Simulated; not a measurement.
An input meant for GaCl2H (GaHCl2) (charge 0, singlet).

```yaml
crystal:
  periodic: [false, false, false]
  atoms:
    - {symbol: Ga, position_ang: [-0.096079, -0.161063, 0.000235]}
    - {symbol: Cl, position_ang: [2.047510, -0.097734, 0.013417]}
    - {symbol: Cl, position_ang: [-1.058813, 1.755195, -0.015808]}
    - {symbol: H, position_ang: [-0.892628, -1.496399, 0.002166]}
basis:
  gaussian: {orbitals: cc-pVDZ}
magnetization: {spin_polarized: true, initial_magnetization: 6}
hamiltonian: {xc: {name: BLYP}}
scf: {omitted_lower_state_checks: [starts]}
```

```sh
$ dft run in.yaml --threads 4 --pin off --events-out ev --progress --plain --max-ram 3916MiB
```

Shortened log:

```
Functional definition: BLYP
756 factors; integrals over basis functions are off by at most 8.9e-4 eV
mean field evaluation 1: about -77417.0035 eV, gradient 2.3e1 eV
mean field evaluation 2: about -77409.3526 eV, gradient 3.8e1 eV
mean field evaluation 4: about -77423.3140 eV, gradient 4.5e0 eV
mean field evaluation 8: about -77423.3139 eV, gradient 4.5e0 eV
mean field evaluation 16: about -77423.4672 eV, gradient 5.9e-5 eV
mean field -77423.46720523 eV, -2845.2599402812 hartree, gradient 2.0e-6 eV, S^2 12.003338; 0 other end points of the search recorded, 0 dependent functions left out
reference -77423.46751139 eV, -2845.2599515325 hartree; 36, 30 occupied and 32, 38 virtual orbitals, 756 factors
Total energy: -77423.46751139 eV, -2845.2599515325 hartree
Checks for a lower state left out: starts
```

Question: Something in this input is off. What?

Answer: The spin is set far too high (6 unpaired electrons typed, 0 in the singlet as meant). The calculation finished and met its thresholds. The result belongs to that input, not to the species as meant.

Time and hardware: the calculation behind this (4 atoms in its input) took 1.2 s (wall time) on 4 threads of Arm Neoverse V1. The host was shared with other jobs. The program was a development build.
